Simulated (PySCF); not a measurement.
C6H9OSi (doublet state).
Geometry (GFN2-xTB, Å), atoms numbered from 1 in this order:
```
atom  x, y, z in Å
C1    -2.520    0.549   -0.014
C2    -1.773   -0.630    0.609
C3    -0.311   -0.545    0.325
C4     0.394   -1.214   -0.635
O5     1.693   -0.859   -0.621
C6     1.849    0.070    0.364
Si7    3.550    0.669    0.705
C8     0.632    0.284    0.975
H9    -2.144    1.489    0.384
H10   -3.584    0.482    0.200
H11   -2.381    0.555   -1.093
H12   -1.931   -0.627    1.690
H13   -2.166   -1.567    0.208
H14    0.093   -1.947   -1.357
H15    3.632    1.905    1.461
H16    4.519    0.442   -0.348
H17    0.443    0.957    1.787
```

The hyperfine couplings belong to this conformer and change with its torsions.

The species is `CCc1coc([SiH2])c1` [radical].

Level of theory: UKS B3LYP, pcH-1 on C H O Si, non-relativistic, mean-field spin-orbit, GIAO in PySCF 2.14.0. One conformer (not necessarily the lowest) at the GFN2-xTB geometry, without solvent, vibrations or thermal averaging. The geometry wasn't refined by DFT: couplings that depend on bond lengths, twists or pyramidal angles can differ widely from those at the functional's own minimum, by a factor of two or more for some ions and for spin on atoms past the first row. Stability of the SCF solution: not tested.

(1) Give the principal g shifts and their parts.

(2) Average each term over the three axes. Which is largest in size?

(3) What are the electron Larmor frequencies g μB B/h along the three axes at 1200 mT?

(4) In a frozen sample, at which fields do the three g values resonate at 9.5, 34, 94 and 263 GHz (hyperfine left aside), and which band first spreads them over more than twice a line width of 0.3 mT?

Results:

(1) 
| Δg (ppm) | 1 | 2 | 3 |
| --- | --- | --- | --- |
| relativistic mass correction | -133 | -133 | -133 |
| gauge correction | 14 | 54 | 48 |
| orbital Zeeman/spin–orbit | -28 | 1070 | 2230 |
| total | -148 | 991 | 2145 |

So g = 2.00217, 2.00331, 2.00446 and g_iso = 2.00332; the tensor is rhombic: the two nearest values differ by 50 % of g3 − g1. Axes: g2 points within 7° of the C3–C4 bond and g3 points within 8° of the C6–Si7 bond.

(2) The orbital-Zeeman/spin–orbit term 1091, the mass correction -133 and the gauge correction 38 ppm, for a total of 996 ppm. The orbital-Zeeman/spin–orbit term is the largest in size. The mass correction is the same along every axis, so the anisotropy comes from the other two: their spans along these axes are 40 (gauge) and 2258 ppm (orbital Zeeman/spin–orbit).

(3) 33.6275, 33.6466, 33.6660 GHz for g1, g2 and g3, a range of 38.5 MHz.

(4) 
| band | GHz | B(g3) mT | B(g2) mT | B(g1) mT | spread mT |
| --- | --- | --- | --- | --- | --- |
| X | 9.5 | 338.62 | 338.82 | 339.01 | 0.39 |
| Q | 34.0 | 1211.91 | 1212.60 | 1213.29 | 1.39 |
| W | 94.0 | 3350.56 | 3352.50 | 3354.40 | 3.84 |
| J | 263.0 | 9374.45 | 9379.85 | 9385.19 | 10.74 |

The spread grows in proportion to the frequency. Q band is the first where it exceeds 0.6 mT.

The largest Mulliken spin populations are on Si7 (+0.92), C8 (+0.15), C4 (+0.13) and C6 (-0.11). The positive populations add up to 1.21 and the negative ones to -0.21, together 2S = 1. The angles at Si7 add up to 349.3°, so it is slightly pyramidal.

The HOMO–LUMO gaps are 4.74 eV among the α and 4.22 eV among the β orbitals.

Hardware: one thread, Arm Neoverse N1 (aarch64), shared host with 64 logical CPUs at a one-minute load of 45. Cost: 2.8 min (grids of density and orbitals included), 1.1 GiB resident at most.
